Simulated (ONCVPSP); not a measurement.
# Pseudopotentials across the periodic table

Generated with ld1.x 7.5 (TM, RRKJ, ultrasoft, PAW), atompaw 4.2 or ONCVPSP 4.0.1. The cutoff is in Ry: for ld1.x and atompaw files where the sum of valence levels is converged to 10 mRy in a Bessel basis, for ONCV files where the hardest occupied wave has 1 mHa per electron of residual kinetic energy. The error is the largest all-electron minus pseudo excitation energy over each file’s own four to seven test configurations (ionisations up to +4, promotions, holes and added fractions of an electron), all of which were solved. The labels leave out finer settings (local radius, basis sizes, second energies), which also bear on the numbers. Spin-polarised tests are not counted. The rows are a selection from randomly drawn settings: files with unsolved tests, undetermined cutoffs or missed reference levels are left out.

A true bound ghost makes a file unfit for plane-wave use even where its test errors are small: the radial tests pick states by their node count and pass the ghost by.

| element | potential | cutoff (Ry) | largest error (meV) | bound ghosts |
| --- | --- | --- | --- | --- |
| B | ONCV, LDA (Perdew-Zunger), scalar-relativistic, rc 1.35/3.20/3.45 (spd), local s, core correction yes, reference 2s2 2p1, qcut 4.6/4.1/2.8, projectors 0/3/1 | 23 | +356 | none |
| Mg | ONCV, PW91, scalar-relativistic, rc 1.35/1.15/1.40 (spd), local smoothed, core correction yes, reference 2s2 2p6 3s1.75 3p0.25, qcut 9/12.1/6, projectors 2/2/3 | 115 | -1.8 | none |
| I | ONCV, PBE, scalar-relativistic, rc 1.30/1.15/1.30 (spd), local smoothed, core correction yes, reference 4s2 4p6 4d10 5s2 5p5, qcut 10/12.6/13.3, projectors 2/2/3 | 112 | -23 | none |
| I | ONCV, PBE, scalar-relativistic, rc 0.95/1.55/1.15 (spd), local smoothed, core correction yes, reference 4s2 4p6 4d10 5s2 5p5, qcut 11.3/8.1/16.6, projectors 2/2/2 | 126 | -33 | none |
| I | ONCV, LDA (Perdew-Zunger), scalar-relativistic, rc 1.25/1.30/1.20 (spd), local smoothed, core correction yes, reference 4s2 4p6 4d10 5s2 5p5, qcut 8.6/8.7/10.4, projectors 2/2/2 | 95 | -153 | none |

Problem. Fill in the row for Mg: ONCV, PBE, scalar-relativistic, rc 1.00/1.50 (sp), local smoothed, core correction yes, reference 2s2 2p6 3s1 3p1, qcut 15.1/7.9, projectors 2/3.

Solution. cutoff 117 Ry, largest error -5.0 meV, bound ghosts: none.

Problem. Fill in the row for At: ONCV, PW91, scalar-relativistic, rc 1.55/1.40/1.40 (spd), local smoothed, core correction yes, reference 5p6 5d10 6s1 6p6, qcut 3.4/10.3/9.3, projectors 2/2/2.

Solution. cutoff 80 Ry, largest error -495 meV, bound ghosts: s.

Problem. Fill in the row for Hf: ONCV, PBE, scalar-relativistic, rc 1.95/2.00/3.10 (spd), local smoothed, core correction yes, reference 5s2 5p6 5d2 6s1, qcut 5.7/6.5/4.7, projectors 2/1/2.

Solution. cutoff 27 Ry, largest error +150 meV, bound ghosts: none.

Cost: 8 timed runs behind this took 2.3 to 6.6 s of wall time each (median 3.9 s), on one thread (processor not recorded).
